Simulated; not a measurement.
RuN, multiplicity 6 (lowest of 2S+1 = 2, 4, 6, 8 at CCSD(T)/def2-TZVPP on PBE0 minima; that order is wrong: the measured ground state is a doublet, ²Σ⁺, with a clearly shorter bond, so the constants here are those of an excited state), most abundant isotopes (101.9043 and 14.0031 u). Constants from fifth-degree fits in 1/R to seven points on the lowest solution found; no spin–orbit coupling, no relativity up to Kr; ω_e x_e and α_e move by some per cent with the fit.

Correlated levels freeze the inner cores; with def2 sets outer-core shells near the valence are correlated too. CBS: X⁻³ extrapolation of the correlation energy, Hartree–Fock from the larger set.

Run with an electronic-structure code (Gaussian orbitals). Values without a source in brackets are computed. In def2 rows elements past Kr take small-core potentials, without spin–orbit coupling.

```tsv
level	r_e (Å)	ω_e (cm⁻¹)	ω_e x_e (cm⁻¹)	α_e (cm⁻¹)
PBE/def2-TZVPP	1.7241	859.9	5.01	0.00335
CCSD(T)/CBS(def2-TZVPP, def2-QZVPP)	1.7191	857.3	3.78	0.00277
```

Question: Derive the rotational constants, the centrifugal constant, the fundamental, the zero-point energy and the force constant.

Answer: 
μ = 12.31133 u.
- PBE/def2-TZVPP: B_e = 16.8576/(μ r_e²) = 0.46063 cm⁻¹; B₀ = B_e − α_e/2 = 0.45895 cm⁻¹; D = 4B_e³/ω_e² = 5.29e-07 cm⁻¹; fundamental ω_e − 2ω_e x_e = 850 cm⁻¹; zero-point energy ω_e/2 − ω_e x_e/4 = 429 cm⁻¹; k = μ(2πcω_e)² = 536 N/m
- CCSD(T)/CBS(def2-TZVPP, def2-QZVPP): B_e = 16.8576/(μ r_e²) = 0.46332 cm⁻¹; B₀ = B_e − α_e/2 = 0.46193 cm⁻¹; D = 4B_e³/ω_e² = 5.41e-07 cm⁻¹; fundamental ω_e − 2ω_e x_e = 850 cm⁻¹; zero-point energy ω_e/2 − ω_e x_e/4 = 428 cm⁻¹; k = μ(2πcω_e)² = 533 N/m

Doubts at one or more of the structures used: T1 above 0.05 (CCSD(T)/CBS(def2-TZVPP, def2-QZVPP)).

The program is a code for electronic structure.
